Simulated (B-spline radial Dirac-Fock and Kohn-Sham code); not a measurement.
Core and valence levels of Cm²²⁺

System: the Cm²²⁺ ion, configuration [Xe] 4f14 5d6; nuclear rms radius 5.8153 fm (A = 247).

Model: Dirac-Fock energy differences between relaxed states, corrected for Breit and QED terms. Program: a radial finite-basis atomic code. Correlation and solid-state effects are left out. Energies are counted from the vacuum level.

All terms are in eV, carry their sign (relaxation lowers the binding energy) and add up to the binding energy; ⟨r⟩ is the mean radius of the orbital in the initial state.

```
subshell  −ε (Koopmans)  relaxation    Gaunt  retardation      QED  binding energy  ⟨r⟩ (bohr)
       K       129719.3      -97.52  -617.72        60.09  -298.47        128765.6       0.013
      L1        25242.4      -54.07   -77.03         6.10   -50.80         25066.6       0.053
      L2        24369.8      -60.20  -129.21        11.89    -5.06         24187.2       0.043
      L3        19625.2      -53.26   -80.05        19.52    -6.88         19504.5       0.053
      M1         6928.1      -26.65   -15.72         1.28   -11.95          6875.1       0.138
      M2         6531.0      -28.32   -26.12         1.95    -1.56          6476.9       0.129
      M3         5413.9      -24.62   -15.73         4.04    -1.89          5375.7       0.148
      M4         4795.2      -28.40   -11.75         1.18     0.80          4757.1       0.128
      M5         4575.8      -27.20    -8.33         1.29     0.26          4541.8       0.133
      N1         2224.1       -8.54    -3.89         0.33    -3.24          2208.7       0.298
      N2         2041.3       -8.75    -6.45         0.47    -0.35          2026.2       0.295
      N3         1738.3       -7.06    -3.57         1.02    -0.46          1728.2       0.331
      N4         1448.2       -7.51    -2.19         0.20     0.24          1439.0       0.326
      N5         1392.8       -7.00    -1.36         0.23     0.10          1384.8       0.337
      N6         1011.5       -7.91    -0.21        -0.07     0.22          1003.5       0.321
      N7          996.6       -7.64     0.18        -0.06     0.17           989.2       0.326
      O1          876.8       -1.36    -1.09         0.10    -0.90           873.5       0.599
      O2          797.1       -1.34    -1.70         0.12    -0.09           794.1       0.614
      O3          713.9       -1.00    -0.94         0.28    -0.12           712.1       0.676
    O4,5          587.1       -0.83    -0.37         0.06     0.05           586.0       0.734
```

For the deepest level, K (1s), the Breit terms make up -0.433 % of the binding energy, QED -0.232 % and orbital relaxation -0.076 %.

Spin-orbit splittings: 2p 4682.7 eV, 3p 1101.2 eV, 3d 215.2 eV, 4p 298.0 eV, 4d 54.21 eV, 4f 14.26 eV, 5p 81.97 eV.

Going to the tabulated ground configuration of the next ion removes an electron from O4,5 (5d), computed at 586.0 eV. NIST lists 580 ± 4 eV as the ionisation energy of this species (theoretical), -5.99 eV from the computed value. Where a p, d or f shell is open in either ion the computed value averages over both j values and all terms, while the table refers to the lowest levels; that difference holds spin-orbit splitting (largest in heavy or highly charged ions), term energies where several electrons share open shells, and correlation, and it can reach 10 % or more.
